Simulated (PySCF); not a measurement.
A PySCF script (with the pyscf-properties extension) for the NMR shieldings of SMILES CC[S@](=O)CCB(C)C, C$_{6}$H$_{15}$BOS, on a GFN2-xTB geometry:

```python
import basis_set_exchange as bse
import numpy as np
from pyscf import gto, dft
from pyscf.prop import nmr

atoms = """
C    -3.384123   -0.708522   -0.362968
C    -3.142120    0.420337    0.614241
S    -1.735795    1.518402    0.062404
O    -1.897485    1.674569   -1.387044
C    -0.382442    0.264010    0.267579
C     0.946891    0.917769   -0.077638
B     2.207801   -0.031864   -0.190744
C     3.651127    0.598576   -0.168606
C     2.031281   -1.591550   -0.342209
H    -3.277274   -0.319316   -1.375696
H    -2.674893   -1.520852   -0.220519
H    -4.389067   -1.110575   -0.252947
H    -4.004906    1.084609    0.657009
H    -2.903317    0.081147    1.619448
H    -0.598732   -0.558143   -0.409019
H    -0.408711   -0.073641    1.301434
H     0.829172    1.392290   -1.059657
H     1.128777    1.742620    0.616663
H     4.268494    0.223712   -0.983009
H     4.161277    0.299555    0.747578
H     3.666810    1.684766   -0.207360
H     1.505499   -1.819124   -1.269376
H     1.419965   -2.009990    0.456073
H     2.970038   -2.139017   -0.361151
"""
names = dict.fromkeys(["C", "S", "O", "B", "H"], "pcSseg-1")
basis = {el: gto.basis.parse(bse.get_basis(n, elements=[el], fmt="nwchem")) for el, n in names.items()}
mol = gto.M(atom=atoms, basis=basis, charge=0, verbose=0)
mf = dft.RKS(mol, xc="PBE0")
mf.grids.level = 2
mf.grids.alignment = dft.numint.BLKSIZE   # the property module wants whole blocks of grid points
mf.conv_tol = 1e-9
mf.kernel()

calc = nmr.RKS(mf)   # GIAO
C = mf.mo_coeff
Co = C[:, mf.mo_occ > 0]
resp = mf.gen_response(singlet=True, hermi=2)
def vind(x):   # induced exchange potential for any number of trial vectors
    d = np.einsum("pi,xij,qj->xpq", C, 2 * x.reshape(-1, C.shape[1], Co.shape[1]), Co, optimize=True)
    return np.einsum("xpq,pi,qj->xij", resp(d - d.transpose(0, 2, 1)), C, Co, optimize=True).ravel()
mo1, _ = nmr.rhf.solve_mo1(calc, with_cphf=vind)
sigma = calc.kernel(mo1)
for i, s in enumerate(sigma):   # ppm
    w = np.linalg.eigvalsh((s + s.T) / 2)
    print("%2d %-2s iso %8.1f  s11 %8.1f  s22 %8.1f  s33 %8.1f" % (i, mol.atom_pure_symbol(i), w.mean(), *w))
```

Question: What does it print?

Answer: 
```
 0 C  iso    185.9  s11    174.2  s22    184.9  s33    198.5
 1 C  iso    136.5  s11    113.9  s22    125.6  s33    170.1
 2 S  iso    192.8  s11     45.0  s22    140.0  s33    393.3
 3 O  iso    315.9  s11    110.2  s22    341.7  s33    495.9
 4 C  iso    131.4  s11    104.1  s22    118.0  s33    172.2
 5 C  iso    158.1  s11    143.5  s22    155.7  s33    175.0
 6 B  iso      9.7  s11    -45.8  s22    -43.1  s33    117.9
 7 C  iso    170.3  s11    150.7  s22    173.0  s33    187.2
 8 C  iso    174.0  s11    154.2  s22    182.8  s33    185.1
 9 H  iso     29.4  s11     24.2  s22     29.8  s33     34.1
10 H  iso     30.8  s11     25.1  s22     30.0  s33     37.3
11 H  iso     30.6  s11     25.3  s22     27.7  s33     38.9
12 H  iso     29.0  s11     23.9  s22     28.2  s33     35.0
13 H  iso     29.7  s11     27.0  s22     27.7  s33     34.4
14 H  iso     29.0  s11     22.6  s22     31.1  s33     33.2
15 H  iso     30.0  s11     25.4  s22     30.9  s33     33.7
16 H  iso     29.9  s11     24.9  s22     31.3  s33     33.5
17 H  iso     30.0  s11     24.7  s22     30.0  s33     35.2
18 H  iso     30.6  s11     26.9  s22     29.1  s33     35.9
19 H  iso     30.9  s11     27.4  s22     28.9  s33     36.2
20 H  iso     30.6  s11     26.5  s22     30.4  s33     34.9
21 H  iso     30.9  s11     26.1  s22     31.0  s33     35.7
22 H  iso     30.9  s11     25.9  s22     31.8  s33     35.1
23 H  iso     30.6  s11     26.6  s22     29.3  s33     36.0
```

These numbers come from an equivalent density-fitted implementation of the same equations, which agrees with the script to about 0.01 ppm for H and up to a few tenths of a ppm for heavy atoms, so last digits may differ.

Size and cost of the density-fitted run: 235 basis functions, 47 s wall time on 1 thread of an Arm Neoverse V2, shared host; peak memory 1.1 GiB.
